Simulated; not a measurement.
Saddle point of C₂H₈OZn, closed shell (C₂H₆Zn ([CH3][Zn][CH3]) + H₂O → CH₄OZn ([CH3][Zn][OH]) + CH₄; bonds formed: Zn1–O5, C2–H4; bonds broken: Zn1–C2, H4–O5), PBE0-D4/def2-TZVP structure:

```xyz
12
angstrom
Zn -0.2743 -0.2570 -0.2457
C 0.6986 1.2258 1.0605
C -0.3158 -2.1817 -0.5170
H -0.1534 1.5773 -0.0238
O -1.0082 1.4866 -0.9071
H 1.7128 0.8374 0.9225
H 0.8097 2.3064 1.2048
H 0.3033 0.8413 2.0058
H 0.3820 -2.4701 -1.3069
H -1.3158 -2.5033 -0.8154
H -0.0367 -2.7154 0.3934
H -0.8023 1.8526 -1.7712
```

Energies are electronic, without zero-point energy. Barriers and step energies count from the start structure reached by relaxing down the imaginary mode; all methods use the PBE0-D4 structures, on which another method's saddle can fall below an end. Basis: def2-TZVPP, with def2-QZVPP for the basis limit; cores frozen in the correlated methods. The 3s and 3p shells of Cu and Zn are frozen; filled d shells are correlated. B3LYP uses VWN-RPA correlation. Extrapolation: Hartree–Fock as exp(−7.88 √X), correlation as X^−2.97.

```json
{"method": "SPW92", "barrier (eV)": "0.658", "step energy (eV)": "-0.422"}
{"method": "PBE-D4", "barrier (eV)": "?", "step energy (eV)": "-0.541"}
{"method": "BLYP-D4", "barrier (eV)": "1.008", "step energy (eV)": "-0.645"}
{"method": "r2SCAN-D4", "barrier (eV)": "0.935", "step energy (eV)": "-0.563"}
{"method": "B97M-V", "barrier (eV)": "1.097", "step energy (eV)": "-0.606"}
{"method": "PBE0-D4", "barrier (eV)": "0.988", "step energy (eV)": "-0.498"}
{"method": "B3LYP-D4", "barrier (eV)": "1.072", "step energy (eV)": "-0.600"}
{"method": "r2SCAN0-D4", "barrier (eV)": "?", "step energy (eV)": "-0.515"}
{"method": "BHLYP-D4", "barrier (eV)": "1.179", "step energy (eV)": "-0.574"}
{"method": "CAM-B3LYP-D4", "barrier (eV)": "1.076", "step energy (eV)": "-0.588"}
{"method": "wB97X-V", "barrier (eV)": "1.087", "step energy (eV)": "-0.555"}
{"method": "wB97M-V", "barrier (eV)": "1.097", "step energy (eV)": "-0.495"}
{"method": "B2PLYP", "barrier (eV)": "1.088", "step energy (eV)": "-0.607"}
{"method": "PBE-QIDH", "barrier (eV)": "?", "step energy (eV)": "-0.506"}
{"method": "RPA on PBE", "barrier (eV)": "1.111", "step energy (eV)": "-0.559"}
{"method": "HF", "barrier (eV)": "1.448", "step energy (eV)": "-0.640"}
{"method": "MP2", "barrier (eV)": "1.087", "step energy (eV)": "-0.548"}
{"method": "CCSD", "barrier (eV)": "1.171", "step energy (eV)": "-0.543"}
{"method": "CCSD(T)", "barrier (eV)": "1.101", "step energy (eV)": "-0.531"}
```

Task: Fill in the withheld barriers. (Judge from chemistry; the value comes from the calculation.)

Result: The calculation gives: PBE-QIDH 1.050; r2SCAN0-D4 1.007; PBE-D4 0.891 eV. Each is the energy of the saddle less that of the start structure, by the same method.

For comparison, the barrier by CCSD(T) at an estimated basis limit (MP2 extrapolated from triple and quadruple zeta, plus CCSD(T) − MP2 in triple zeta) is 1.081 eV.

No T1 diagnostic of these runs exceeds 0.015.

The step is the kind of ligand exchange by which a precursor binds to a hydroxyl group, or is hydrolysed, in atomic layer deposition of oxides.

Labels in which every atom is bracketed show which atoms are joined, not bond orders.

For scale, one of the runs: CCSD(T)/def2-TZVPP, 269 basis functions, launched by `dft run in.yaml --threads 8 --pin off --events-out ev --progress --plain --max-ram 19148MiB`. The run took 2.3 min on 8 CPU threads of an Arm Neoverse V1 (shared host), with 7.1 GiB of host memory at its peak.
